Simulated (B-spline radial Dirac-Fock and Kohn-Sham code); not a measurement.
## Auger decay of the L3 hole in Cm

System: the Cm atom, [Rn] 5f7 6d1 7s2.

Input file task.json (cfg lists n, l and occupation; rrms is the nuclear radius in fm):

```json
{"items": [{
  "Z": 96,
  "q": 0,
  "cfg": [[1, 0, 2], [2, 0, 2], [2, 1, 6], [3, 0, 2], [3, 1, 6], [3, 2, 10], [4, 0, 2], [4, 1, 6], [4, 2, 10], [4, 3, 14], [5, 0, 2], [5, 1, 6], [5, 2, 10], [5, 3, 7], [6, 0, 2], [6, 1, 6], [6, 2, 1], [7, 0, 2]],
  "A": 247,
  "rrms": 5.8153,
  "do": ["binding", "quiet", "decay"],
  "holes": ["K", "L1", "L2", "L3", "M1", "M2", "M3", "M4", "M5", "N1", "N2", "N3", "N4", "N5", "N6", "N7"]
}]}
```

Run with: `python xray_run.py task.json out`

Calculated with a radial finite-basis atomic code, using one-electron (LDA, Dirac) transition rates at Dirac-Fock energies. Kinetic energies are configuration averages from the vacuum level; the two-hole energies are estimated from single-hole states.

```csv
transition,kinetic energy (eV),width (meV),share (%)
L3-M1M3,7693.0,150,3.1
L3-M2M3,8077.9,258,5.4
L3-M3M3,9182.7,280,5.8
L3-M3M4,9795.2,320,6.6
L3-M3M5,10017.6,398,8.3
L3-M4M5,10618.6,853,17.7
L3-M5M5,10837.9,528,11.0
L3-M4N5,13818.6,140,2.9
L3-M5N4,13978.8,170,3.5
L3-M5N5,14035.1,199,4.1
```

The listed channels hold 68 % of the non-radiative rate. Summed by principal shells, of 4.81 eV in all: LMM 62.5 %, LMN 27.5 %, LMO 5.5 %, LNN 2.8 %, LNO 1.1 %, LMP 0.4 %.
